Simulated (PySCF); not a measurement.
Geometry:
```tsv
atom	x (Å)	y (Å)	z (Å)
C1	2.934	3.538	-1.922
C2	2.269	2.693	-1.381
C3	1.491	1.704	-0.744
P4	1.508	1.750	1.006
C5	0.479	0.426	1.423
C6	-0.213	-0.472	0.618
C7	-1.001	-1.505	1.310
C8	-1.800	-1.263	2.337
C9	-0.211	-0.470	-0.778
C10	-1.042	-1.489	-1.512
P11	0.647	0.626	-1.831
H12	3.512	4.274	-2.395
H13	0.379	0.278	2.493
H14	-0.902	-2.513	0.929
H15	-1.947	-0.268	2.723
H16	-2.355	-2.049	2.821
H17	-1.026	-1.289	-2.584
H18	-2.076	-1.467	-1.168
H19	-0.655	-2.496	-1.352
```

- structure optimised with GFN2-xTB
- shieldings: GIAO PBE0/pcSseg-1
- run in PySCF 2.14.0 with density-fitted response routines
- gas phase, a single conformation, equivalent nuclei averaged, non-relativistic Hamiltonian

List the cross peaks expected in HSQC, COSY and HMBC spectra.

## Answers



HSQC (one-bond C–H):
```
                δH          δC
        9.31 (H13)  165.1 (C5)
        7.51 (H14)  149.9 (C7)
        6.01 (H15)  127.1 (C8)
        5.85 (H16)  127.1 (C8)
        4.68 (H12)  110.5 (C1)
2.91 (H17/H18/H19)  28.0 (C10)
```

COSY cross peaks (H two or three bonds apart, from the bond graph; peaks can be absent where the dihedral angle is near 90°):
```
        δH          δH
7.51 (H14)  6.01 (H15)
7.51 (H14)  5.85 (H16)
6.01 (H15)  5.85 (H16)
```

HMBC (two and three bonds, from the bond graph):
```
                δH                                              δC
        9.31 (H13)  193.6 (C3), 175.7 (C9), 149.9 (C7), 146.7 (C6)
        7.51 (H14)  175.7 (C9), 165.1 (C5), 146.7 (C6), 127.1 (C8)
        6.01 (H15)                          149.9 (C7), 146.7 (C6)
        5.85 (H16)                          149.9 (C7), 146.7 (C6)
        4.68 (H12)                           193.6 (C3), 90.6 (C2)
2.91 (H17/H18/H19)                          175.7 (C9), 146.7 (C6)
```

δ = σ(ref) − σ, references computed at the same level: TMS for $^{1}$H, $^{13}$C.

Short H···H contacts in this conformer between protons four or more bonds apart (candidates for NOE cross peaks, intensity ∝ r⁻⁶): H14···H19 2.29 Å, H13···H15 2.40 Å.

Shifts are as computed. Against solution values, carbons near 30 ppm lie about +3 ppm off and those near 130 ppm about +5 ppm. Of 1211 compounds with measured shifts, 218 miss one by over three times the rms of a fit or turn the order of signals round; such compounds aren't used in these exercises.

Run time: the PBE0/pcSseg-1 NMR shielding run behind this (19 atoms in its input) needed 86 s on one thread of Arm Neoverse V1, with a peak memory of 1.1 GiB. The host was shared with other jobs, which can slow a run.
